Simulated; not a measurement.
Input (RI-MP2/def2-QZVPPD):
A basis named .json is the Basis Set Exchange file of that set.

Input:
```yaml
crystal:
  periodic: [false, false, false]
  atoms:
    - {symbol: Pt, position_ang: [-0.00000000, -0.00000000, -0.16157079]}
    - {symbol: O, position_ang: [0.00000000, 0.00000000, 1.57531520]}
basis:
  gaussian:
    orbitals: def2-QZVPPD.json
    fitting: {mean_field: def2-universal-jkfit, correlation: def2-QZVPPD-RIFIT.json}
total_charge: -1
magnetization: {spin_polarized: true, initial_magnetization: 1}
correlation: {method: mp2, electrons: outside_noble_gas}
```

End of the output:

```
mean field evaluation 8: about -5258.5137 eV, gradient 7.1e-1 eV
mean field evaluation 16: about -5258.7343 eV, gradient 2.1e-6 eV
mean field evaluation 32: about -5257.6652 eV, gradient 2.8e-6 eV
mean field evaluation 64: about -5258.0983 eV, gradient 5.5e0 eV
mean field evaluation 96: about -5258.2816 eV, gradient 5.1e0 eV
mean field evaluation 128: about -5257.6146 eV, gradient 2.2e0 eV
mean field evaluation 160: about -5258.7342 eV, gradient 3.3e-2 eV
mean field evaluation 192: about -5257.6216 eV, gradient 3.8e0 eV
mean field evaluation 224: about -5257.7081 eV, gradient 1.4e1 eV
mean field evaluation 256: about -5258.7341 eV, gradient 3.3e-2 eV
mean field -5258.73433522 eV, -193.2549223213 hartree, gradient 2.1e-6 eV, S^2 1.156585; 24 other end points of the search recorded, 0 dependent functions left out
5 core orbitals not correlated
reference -5258.73433522 eV, -193.2549223213 hartree; 9, 8 occupied and 140, 141 virtual orbitals, 409 factors
second order -17.44239610 eV of doubles, -0.00000000 eV of singles
Total energy: -5276.17673132 eV, -193.8959185552 hartree
```

This state (charge -1, doublet) is run at the relaxed geometry of the species with charge 0 and multiplicity 3.

The determinant is spin-contaminated: <S^2> is 1.16 against 0.75 for a pure state.
